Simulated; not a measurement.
[(Me)3Zr]2NH (C6H19NZr2): single points at one geometry.

```yaml
crystal:
  periodic: [false, false, false]
  atoms:
    - {symbol: Zr, position_ang: [-1.133644, 0.142749, -1.420734]}
    - {symbol: C, position_ang: [-2.227519, -1.100943, 0.068030]}
    - {symbol: C, position_ang: [-0.199295, -1.228625, -2.916267]}
    - {symbol: C, position_ang: [-2.483246, 1.541252, -2.512691]}
    - {symbol: N, position_ang: [0.344390, 1.122703, -0.406569]}
    - {symbol: Zr, position_ang: [1.266072, 0.364339, 1.253372]}
    - {symbol: C, position_ang: [3.240790, 1.341370, 1.602727]}
    - {symbol: C, position_ang: [1.503137, -1.828219, 0.937161]}
    - {symbol: C, position_ang: [-0.028649, 0.681677, 3.044248]}
    - {symbol: H, position_ang: [-2.128280, -2.175133, -0.214002]}
    - {symbol: H, position_ang: [-1.866306, -1.000285, 1.116115]}
    - {symbol: H, position_ang: [-3.314001, -0.851420, 0.068776]}
    - {symbol: H, position_ang: [-0.919538, -2.040788, -3.176553]}
    - {symbol: H, position_ang: [0.033176, -0.680742, -3.859656]}
    - {symbol: H, position_ang: [0.741930, -1.712322, -2.573144]}
    - {symbol: H, position_ang: [-3.496303, 1.560948, -2.048716]}
    - {symbol: H, position_ang: [-2.114844, 2.590613, -2.553257]}
    - {symbol: H, position_ang: [-2.605372, 1.192695, -3.565006]}
    - {symbol: H, position_ang: [0.635933, 2.058717, -0.739202]}
    - {symbol: H, position_ang: [3.440018, 1.417850, 2.697545]}
    - {symbol: H, position_ang: [4.068927, 0.746318, 1.152493]}
    - {symbol: H, position_ang: [3.304536, 2.371823, 1.184601]}
    - {symbol: H, position_ang: [1.072103, -2.381708, 1.803211]}
    - {symbol: H, position_ang: [2.586108, -2.086835, 0.877037]}
    - {symbol: H, position_ang: [1.017291, -2.223683, 0.017598]}
    - {symbol: H, position_ang: [0.542310, 1.237078, 3.825047]}
    - {symbol: H, position_ang: [-0.968115, 1.243447, 2.853425]}
    - {symbol: H, position_ang: [-0.311600, -0.302847, 3.484401]}
basis:
  gaussian: {orbitals: def2-TZVP, initial_orbitals: start.molden}
hamiltonian: {xc: pbe0, dispersion: d4}
scf: {omitted_lower_state_checks: [starts]}
output: {orbitals: {seedname: orbitals}}
```

The file start.molden holds the orbitals of an earlier run on this structure, at another level or in another basis.

```sh
$ dft run in.yaml --threads 4 --pin off --events-out ev --progress --plain --max-ram 6963MiB
```

Shortened log:

```
Functional definition: PBE0
2869 factors; their error is unknown
mean field evaluation 1: about -10573.4351 eV, gradient 1.3e2 eV
mean field evaluation 2: about -10577.2862 eV, gradient 4.1e0 eV
mean field evaluation 4: about -10577.3654 eV, gradient 5.1e-1 eV
mean field evaluation 8: about -10577.3659 eV, gradient 9.8e-6 eV
mean field -10577.36587262 eV, -388.7110262225 hartree, gradient 9.8e-6 eV, S^2 0.000000; 0 other end points of the search recorded, 0 dependent functions left out
reference -10577.36594043 eV, -388.7110287148 hartree; 43, 43 occupied and 368, 368 virtual orbitals, 2869 factors
Total energy: -10578.01257562 eV, -388.7347921197 hartree
Checks for a lower state left out: starts
```

Run time 19 s (4 threads of Arm Neoverse V2 on a shared host), peak host memory 1.9 GiB.

As the first input, with `gaussian: {orbitals: def2-SVP, initial_orbitals: start.molden}`, `hamiltonian: {xc: pbe, dispersion: d4}` (abridged; 6 s):

```
Functional definition: PBE
mean field -10567.85921761 eV, -388.3616630948 hartree, gradient 2.1e-5 eV, S^2 0.000000
Total energy: -10568.59153467 eV, -388.3885752504 hartree
Checks for a lower state left out: starts
```

The first input with `hamiltonian: {xc: {name: wB97M-V}}` (abridged; 49 s):

```
Functional definition: wB97M-V
mean field -10578.41605769 eV, -388.7496198123 hartree, gradient 2.5e-5 eV, S^2 0.000000
Total energy: -10578.41616595 eV, -388.7496237907 hartree
Checks for a lower state left out: starts
```

The first input with `hamiltonian: {xc: r2scan, dispersion: d4}` (abridged; 19 s):

```
Functional definition: r2SCAN
mean field -10584.67522059 eV, -388.9796398062 hartree, gradient 2.3e-5 eV, S^2 0.000000
Total energy: -10584.88973321 eV, -388.9875229995 hartree
Checks for a lower state left out: starts
```

The first input with `gaussian: {orbitals: def2-SVP, initial_orbitals: start.molden}`, `correlation: {method: mp2}` and without the key `hamiltonian` (abridged; 9 s):

```
Functional definition: HF
mean field -10492.51151499 eV, -385.5926860961 hartree, gradient 1.5e-6 eV, S^2 0.000000
7 core orbitals not correlated: weight in the atoms' cores, before any rotation towards them, 1.000 or more for the frozen orbitals, at most 0.000 for the correlated occupied ones
second order -42.80749945 eV of doubles, -0.00000000 eV of singles
Total energy: -10535.31901444 eV, -387.1658326851 hartree
Checks for a lower state left out: starts
```

Geometry: PBE-D4/def2-SVP.

In the def2 sets Zr takes a core potential; there is no spin–orbit coupling. Correlated methods freeze 7 core orbitals; core or outer-core shells of Zr are correlated, in sets that lack core-valence functions.
